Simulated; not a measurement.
All-electron atom: Mt4+ in [Rn] 5f14 6d5. All-electron calculation, Dirac Kohn-Sham, PBE, spin-unpolarised, spherical densities, point nucleus; open shells fill j = l - 1/2 first. Program: a radial shooting solver on a logarithmic mesh with Libxc functionals.

Normalised radial functions P(r) = r R(r) (large component), r in bohr:

r	5f5/2	6p3/2	6d5/2
0.001311	0.0000	0.0043	0.0000
0.001763	0.0000	0.0073	0.0001
0.00239	0.0000	0.0123	0.0001
0.003213	0.0000	0.0202	0.0003
0.004319	0.0000	0.0326	0.0008
0.005854	0.0001	0.0521	0.0018
0.007871	0.0003	0.0797	0.0038
0.01058	0.0007	0.1166	0.0082
0.01434	0.0020	0.1612	0.0173
0.01928	0.0053	0.2007	0.0342
0.02592	0.0136	0.2142	0.0636
0.03513	0.0344	0.1674	0.1099
0.04723	0.0798	0.0376	0.1655
0.06402	0.1732	-0.1560	0.2078
0.08607	0.3282	-0.2860	0.1857
0.1157	0.5330	-0.1951	0.0551
0.1568	0.7004	0.1439	-0.1602
0.2108	0.6433	0.3956	-0.2852
0.2835	0.2203	0.1723	-0.1406
0.3842	-0.5038	-0.3947	0.2281
0.5165	-1.1101	-0.5302	0.4249
0.6945	-1.2565	0.0816	0.1673
0.9412	-0.9543	0.8494	-0.3916
1.265	-0.5271	1.0405	-0.8009
1.715	-0.2041	0.6934	-0.8389
2.306	-0.0548	0.2805	-0.5795
3.1	-0.0089	0.0647	-0.2661
4.201	-0.0007	0.0068	-0.0702
5.648	0.0000	0.0003	-0.0095

5f5/2: eigenvalue -95.012 eV, 1 radial node at r = 0.313 bohr, <r> = 0.766 bohr, 90 % of the charge inside 1.17 bohr. 6p3/2: eigenvalue -86.006 eV, 4 radial nodes at r = 0.0503, 0.140, 0.312, 0.674 bohr, <r> = 1.31 bohr, 90 % of the charge inside 1.86 bohr. 6d5/2: eigenvalue -44.481 eV, 3 radial nodes at r = 0.126, 0.321, 0.766 bohr, <r> = 1.75 bohr, 90 % of the charge inside 2.56 bohr.

The run behind this needed 0.26 s (wall time) on one thread (processor not recorded).
